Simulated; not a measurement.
Start from `FB([SiH3])Br` and change one atom or group to get `CB(F)[SiH3]`.

PBE0-D4/def2-TZVP geometries, multiplicity 1.

Scalar relativity is left out up to krypton.

| property | `FB([SiH3])Br` |
| --- | --- |
| LUMO energy (PBE/def2-TZVPP) / eV | -2.75 |
| HOMO energy (B3LYP/def2-TZVPP) / eV | -8.15 |
| HOMO–LUMO gap (PBE0/def2-TZVPP) / eV | 6.54 |
| HOMO energy (ωB97M-V/def2-TZVPP) / eV | -10.51 |
| size of the dipole moment (B3LYP/def2-TZVPP) / D | 0.75 |
| LUMO energy (ωB97M-V/def2-TZVPP) / eV | 0.19 |

Problem. What does the change do to each property? (Best estimate.)

Solution. The program gave:
```tsv
property	`CB(F)[SiH3]`	shift
LUMO energy (PBE/def2-TZVPP) / eV	-2.19	0.56
HOMO energy (B3LYP/def2-TZVPP) / eV	-7.76	0.39
HOMO–LUMO gap (PBE0/def2-TZVPP) / eV	6.73	0.19
HOMO energy (ωB97M-V/def2-TZVPP) / eV	-10.12	0.39
size of the dipole moment (B3LYP/def2-TZVPP) / D	1.33	0.58
LUMO energy (ωB97M-V/def2-TZVPP) / eV	0.79	0.60
```

With PBE0 the HOMO rises by 0.43 eV and the LUMO rises by 0.62 eV, so the gap widens by about 0.19 eV. PBE moves the HOMO by 0.49 eV and ωB97M-V by 0.39 eV. Dipoles are sizes alone; their direction can turn.

B3LYP here is the variant with VWN-RPA as its local correlation; programs differ in this.

Spin–orbit coupling is left out; it splits and shifts lone-pair levels of the heavy atoms by tenths of an eV.

Positive LUMOs are unbound, so they and the gaps depend on the basis.

Wall times of runs on species here (7 to 10 atoms): PBE0-D4/def2-TZVPP single point (2 runs), 1.9 to 3.4 s each; B97M-V/def2-TZVPP single point (2 runs), 4.5 to 12 s each; PBE0-D4/def2-TZVP relaxation (2 runs), 29 to 91 s each; PBE0-D4/def2-TZVP vibrational analysis (2 runs), 72 s to 2.4 min each. They ran on 2 threads of Intel Xeon 6975P-C (where recorded). Some hosts were shared, so the times are rough. The program was a development build.
